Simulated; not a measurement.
`N[Si](O)([SiH3])Cl` + H–F → `O[Si](F)([SiH3])Cl` + NH₃ at 600 K and 1 bar (ligand exchange at the Si–N bond).

Isolated molecules relaxed with PBE0-D4/def2-TZVP; ΔE leaves out vibrations. CCSD(T)/CBS is the MP2 limit (def2-TZVPP, def2-QZVPP) plus CCSD(T) − MP2 in def2-TZVPP, frozen cores. This one scheme is used for every species. One conformer a species, not always the lowest.

| species | CCSD(T)/CBS energy (Eh) | H − E (kJ/mol) | S (J/(mol·K)) |
| --- | --- | --- | --- |
| `N[Si](O)([SiH3])Cl` | -1171.56069 | 252.6 | 510.2 |
| H–F | -100.39570 | 42.3 | 194.0 |
| `O[Si](F)([SiH3])Cl` | -1215.48049 | 182.7 | 469.4 |
| NH₃ | -56.50880 | 112.4 | 219.5 |

H − E and S are ideal-gas, rigid-rotor, harmonic terms from PBE0-D4/def2-TZVP, for one conformer and one mirror image of each species. 1 Eh = 2625.50 kJ/mol, R = 8.31446 J/(mol·K).

**Question.** By hand: ΔE, ΔH, ΔS and ΔG.

**Answer.** ΔE = (-1215.48049) + (-56.50880) − (-1171.56069) − (-100.39570) = -0.03290 Eh = -86.4 kJ/mol. Δ(H − E) = 182.7 + 112.4 − 252.6 − 42.3 = 0.2, so ΔH = -86.2 kJ/mol. ΔS = 469.4 + 219.5 − 510.2 − 194.0 = -15.3 J/(mol·K). ΔG = -86.2 − 600 × (-15.3)/1000 = -77.0 kJ/mol.

**Question.** By hand: the equilibrium constant, and the temperature at which ΔG would vanish if ΔH and ΔS stayed fixed.

**Answer.** log₁₀ K = −ΔG/(RT ln 10) = 6.7. ΔG = 0 at ΔH/ΔS = 5634 K, far beyond where these terms or the molecules hold.

ΔH outweighs TΔS. A doubt of 5 kJ/mol in ΔE shifts log₁₀ K by 0.4 here. Other conformers and mirror images would add mixing entropy, several J/(mol·K) or more a flexible species. Modes under 60 cm⁻¹, often nearly free rotors, make the harmonic entropy too high. These are equilibria of isolated gas molecules and say nothing of rates. Largest T1 diagnostic: 0.012 (customary marks: 0.02 for closed shells, 0.045 for open ones).

Wall-clock times of runs on species here (2 to 11 atoms): PBE0-D4/def2-TZVPP single point (4 runs), 0.15 to 4.9 s each on 2 to 4 threads; PBE0-D4/def2-TZVP relaxation (4 runs), 0.76 to 64 s each on 2 to 4 threads; MP2/def2-QZVPP single point (2 runs), 12 to 34 s each on 4 threads; PBE0-D4/def2-TZVP vibrational analysis (4 runs), 1.2 s to 3 min each on 2 to 4 threads. They ran on various AMD EPYC, Arm Neoverse and Intel Xeon processors (where recorded). Some hosts were shared with other jobs. The program was a development build.
